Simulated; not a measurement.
The gradient vanishes at this geometry of Al2(mu-OH)2(OH)4.

```xyz
14

Al    -0.2049     1.0912    -0.9120
Al     0.2048    -1.0911     0.9119
O     -1.1119     0.1196     0.3929
H     -2.0139     0.2172     0.7122
O      0.1107     2.7204    -0.5145
H      0.4420     3.0655     0.3164
O     -0.7886     0.8894    -2.5028
H     -1.0307     0.0695    -2.9368
O      1.1118    -0.1195    -0.3928
H      2.0138    -0.2172    -0.7123
O      0.7888    -0.8896     2.5027
H      1.0329    -0.0700     2.9360
O     -0.1111    -2.7203     0.5143
H     -0.4444    -3.0651    -0.3159
```
Charge 0, spin multiplicity 1.

A frequency calculation with B3LYP (VWN5)/def2-SVP, restricted follows. What does it show?

Saddle of order 2, 134i, 42i cm⁻¹. Vibrational wavenumbers (cm⁻¹): 134i, 42i, 48, 127, 136, 189, 191, 198, 209, 243, 247, 260, 300, 306, 317, 371, 479, 499, 509, 512, 567, 578, 624, 634, 779, 829, 829, 880, 925, 943, 3922, 3923, 3954, 3955, 3956, 3956. The lowest imaginary mode moves mainly H10, H4, H6, H8, H14. Stepping along it and relaxing lowers the energy by 0.36 kcal/mol: the bonds are kept (that point against this one: another conformation, H–O–Al–O torsions 7/32° against 44/45°), and the point group is then C2h (first-order saddle, 76i cm⁻¹). Further pushes lead 5.19 kcal/mol lower still, to a minimum (same bonds; Ci).
